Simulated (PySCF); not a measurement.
W(IH)(CO)5: computed shieldings and shifts

W(IH)(CO)5, C8H4N2O5W, point group C2.

Bonds: W1-C2, W1-C11, W1-C13, W1-C15, W1-C17, W1-C19, C2-N3, C2-N6, N3-C4, C4-C5, C5-N6, C11-O12, C13-O14, C15-O16, C17-O18, C19-O20. N3 carries H7; C4 carries H8; C5 carries H9; N6 carries H10.

GIAO calculations in PySCF 2.14 on the PBE0-D3(BJ)/def2-SVP structure: isolated species, scalar relativity only through the core potential, equivalent atoms averaged; basis pcSseg-1 (def2-TZVP on W).

(1) Give the isotropic shieldings (ppm) with KT2, PBE0.

(2) And the chemical shifts, against references computed in the same way?

(3) Which part of the shielding of O12 depends on the functional?

## Answers

(1) 
```csv
atoms,environment,KT2,PBE0
O12,oxygen bonded to C,-70.5,-86.0
O14/O16/O18/O20,oxygen bonded to C,-55.1,-73.0
N3/N6,"nitrogen bonded to 2 C, H",64.0,56.5
C11,"carbon bonded to O, W",-13.8,-35.1
C13/C15/C17/C19,"carbon bonded to O, W",-8.9,-30.9
C2,"carbon bonded to 2 N, W",8.1,-11.0
C4/C5,"carbon bonded to C, N, H",70.9,62.9
H7/H10,hydrogen on a nitrogen bonded to 2 C,22.98,22.88
H8/H9,"hydrogen on a carbon bonded to C, N",24.39,24.34
HOMO–LUMO gap (eV),–,2.99,4.52
```

(2) 
```csv
atoms,"nucleus, reference",KT2,PBE0
O12,"¹⁷O, H2O",401.2,420.6
O14/O16/O18/O20,"¹⁷O, H2O",385.7,407.6
N3/N6,"¹⁵N, NH3",200.3,209.2
C11,"¹³C, TMS",197.1,219.5
C13/C15/C17/C19,"¹³C, TMS",192.2,215.3
C2,"¹³C, TMS",175.1,195.4
C4/C5,"¹³C, TMS",112.3,121.5
H7/H10,"¹H, TMS",8.20,8.39
H8/H9,"¹H, TMS",6.79,6.93
```

(3) Diamagnetic: KT2 401, PBE0 399 ppm; paramagnetic: KT2 -471, PBE0 -485 ppm. The diamagnetic part, set mainly by inner electrons, hardly moves; the paramagnetic part goes with low-lying magnetically allowed excitations and carries the spread.

W is described by an effective core potential, so it has no shielding of its own here; spin–orbit effects on the atoms bonded to it, which can be large, are absent, and the values of these neighbours are rough. Unscaled 17O shifts of doubly bonded oxygen tend to come out too high, by tens of ppm or more. Experimental scales use liquid or dissolved standards, which lie at an offset from isolated NH3 (liquid NH3: subtract about 20 ppm) and H2O (liquid H2O: subtract about 36 ppm). Unscaled 15N shifts of sp2 nitrogen come out 20 to 40 ppm too high even then.

Wall time of the runs with 20 atoms in the input: KT2/pcSseg-1 W:def2-TZVP NMR shielding, 66 s; PBE0/pcSseg-1 W:def2-TZVP NMR shielding, 94 s. They ran on 2 threads of Intel Xeon 6975P-C. The times give a sense of scale, and aren't a controlled comparison. The hosts were shared with other jobs, which can slow a run.
